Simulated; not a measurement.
Consider the ligand exchange at the Si–O bond: `CCBO[SiH3]` + `C[SiH](N)S` → `C[SiH](S)N[SiH3]` + `CCBO`.

Program: an electronic-structure code. Geometries: PBE0-D4/def2-TZVP. ΔE: electronic, gas phase. CCSD(T)/CBS adds triple-zeta CCSD(T) − MP2 to the extrapolated MP2 energy (def2 sets, frozen cores). Functionals use def2-TZVPP. One conformer a species, not always the lowest.

```
         level  ΔE (kJ/mol)
           PBE         23.8
        r2SCAN         27.8
 HF/def2-QZVPP         44.3
CCSD/CBS(def2)         29.6
```

Q: What does CCSD(T)/CBS give? (Best estimate.)

A: Computed: +26.8 kJ/mol. The listed levels differ from it by -3.0, 1.0, 17.5, 2.8 kJ/mol.

Largest T1 diagnostic among the species: 0.011.

The D4 term adds −7.0 kJ/mol with B3LYP and −4.0 kJ/mol with PBE0; it sums over pairs of atoms, weighted by their polarisabilities, and B3LYP, whose exchange is more repulsive, gets the larger term. In def2-TZVPP, CCSD(T) changes the Hartree–Fock value by −17.9 kJ/mol (the triples alone add −2.8 kJ/mol) and MP2 changes it by −18.2 kJ/mol.

B3LYP here is the variant with VWN-RPA as its local correlation; programs differ in this.

CCSD(T)/CBS has its own doubt, a few kJ/mol and more with outer-core shells, so smaller differences from it don't rank the levels.

Wall times of runs on species here (11 to 14 atoms): PBE0-D4/def2-TZVPP single point (4 runs), 2.1 to 5.5 s each on 2 to 4 threads, plus one NVIDIA H100 GPU for one of the runs; PBE0-D4/def2-TZVP vibrational analysis (2 runs), 4 min each on 2 to 4 threads. They ran on AMD EPYC 7R13 or Arm Neoverse V2 (where recorded). Some hosts and some GPUs were shared, so the times are rough. The program was a development build.
